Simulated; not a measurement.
Basis-set series for `C#[C][Zr]([F])([Cl])[Cl]`. The species carries charge 0 and has multiplicity 1. Zr: def2 effective core potential. Geometry: relaxed with PBE0-D4/def2-TZVP.

```json
{"atom": "C1", "x (Å)": "0.4875", "y (Å)": "-2.1657", "z (Å)": "0.3370"}
{"atom": "C2", "x (Å)": "0.2106", "y (Å)": "-0.9932", "z (Å)": "0.1773"}
{"atom": "Zr3", "x (Å)": "-0.2891", "y (Å)": "1.0884", "z (Å)": "-0.0969"}
{"atom": "F4", "x (Å)": "-1.3522", "y (Å)": "1.6403", "z (Å)": "1.3520"}
{"atom": "Cl5", "x (Å)": "-1.4722", "y (Å)": "1.3066", "z (Å)": "-2.0885"}
{"atom": "Cl6", "x (Å)": "1.6845", "y (Å)": "2.3194", "z (Å)": "-0.1580"}
{"atom": "H7", "x (Å)": "0.7309", "y (Å)": "-3.1958", "z (Å)": "0.4771"}
```

| functional | basis | functions | energy (Eh) | HOMO (eV) | LUMO (eV) |
| --- | --- | --- | --- | --- | --- |
| PBE0-D4 | def2-TZVPP | 247 | -1143.90967 | -8.76 | -2.69 |
| PBE0-D4 | def2-QZVPP | 422 | -1143.94880 | -8.76 | -2.70 |
| ωB97M-V | def2-TZVPP | 247 | -1144.23601 | -10.96 | -0.66 |
| ωB97M-V | def2-QZVPP | 422 | -1144.27283 | -10.97 | -0.67 |

(1) Give the rows for def2-SVP. (Best estimate.)

## Answers

(1) The calculation gave: 
```
functional     basis  functions  energy (Eh)  HOMO (eV)  LUMO (eV)
   PBE0-D4  def2-SVP        114  -1143.37462      -8.76      -2.64
   ωB97M-V  def2-SVP        114  -1143.69908     -10.94      -0.56
```

Program: an electronic-structure code.

Wall-clock times of runs on this molecule (7 atoms): PBE0-D4/def2-SVP single point, 1.7 s; wB97M-V/def2-SVP single point, 8.5 s; PBE0-D4/def2-QZVPP single point, 9 s; wB97M-V/def2-TZVPP single point, 16 s; wB97M-V/def2-QZVPP single point, 22 s; PBE0-D4/def2-TZVP vibrational analysis, 2.3 min. They ran on 4 threads of Arm Neoverse V1. The hosts were shared, and the program was a development build.
